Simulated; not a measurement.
All-electron atom: Ce+ in [Xe] 4f1 5d2.

All-electron calculation, Dirac Kohn-Sham, B86b exchange with PBE correlation, spin-unpolarised, spherical densities, point nucleus; open shells fill j = l - 1/2 first. Program: a radial shooting solver on a logarithmic mesh with Libxc functionals.

Energy parts (eV):
part                      energy
total                 -241251.76
kinetic                258852.75
electron-nucleus      -587412.40
Hartree                 93046.87
exchange-correlation    -5738.98

Orbitals (lengths in bohr, moments of r in powers of bohr; <r^-3> diverges for s and p1/2):
orbital  occ.  eigenvalue (eV)  <r^-3>      <r^2>      <r^4>
1s1/2       2        -40243.93       -  0.0008206  1.775e-06
2s1/2       2        -6443.811       -    0.01300  0.0002921
2p1/2       2        -6083.699       -   0.009533  0.0001838
2p3/2       4        -5636.999    7088    0.01079  0.0002292
3s1/2       2        -1390.467       -    0.08860    0.01191
3p1/2       2        -1238.047       -    0.08351    0.01109
3p3/2       4        -1150.264    1430    0.09104    0.01310
3d3/2       4        -883.9379   234.5    0.07457    0.01004
3d5/2       6        -865.0913   213.2    0.07670    0.01057
4s1/2       2        -284.3121       -     0.4582     0.3054
4p1/2       2        -227.7084       -     0.4895     0.3584
4p3/2       4        -208.8612   308.2     0.5307     0.4212
4d3/2       4        -115.9688   41.93     0.6328     0.6520
4d5/2       6        -112.6663   37.78     0.6494     0.6868
5s1/2       2         -44.2837       -      2.611      10.06
5p1/2       2         -28.9825       -      3.334      17.10
5p3/2       4         -26.2872   43.61      3.668      20.78
4f5/2       1          -9.2685   4.272      1.643      8.155
4f7/2       0          -8.9395   4.150      1.688      8.701
6s1/2       0          -7.5754       -      19.01      540.6
5d3/2       2          -7.2751   2.673      9.430      165.5
5d5/2       0          -7.0699   2.362      9.807      179.1
6p1/2       0          -4.9377       -      29.34       1304
6p3/2       0          -4.6832   4.164      31.82       1525

The highest occupied level is 5d3/2 at -7.275 eV. The configuration is held as typed, so some empty levels lie below it. Summed over all electrons, <r^2> = 59.07 bohr^2, which gives a Langevin (diamagnetic) susceptibility term of -46.8 x 10^-6 cm^3/mol. For comparison, the ionisation energy in NIST's Atomic Spectra Database is 10.96 eV (semi-empirical). In exact Kohn-Sham theory the highest level is minus the ionisation energy, but local and semilocal functionals leave it too shallow, through self-interaction and a potential that decays too fast; potentials with the right tail come closer.

Beside tabulated values, note that spin-unpolarised runs miss the spin-polarisation part of the exchange energy of open shells.

The calculation behind this took 0.24 s of wall time on one thread (processor not recorded).
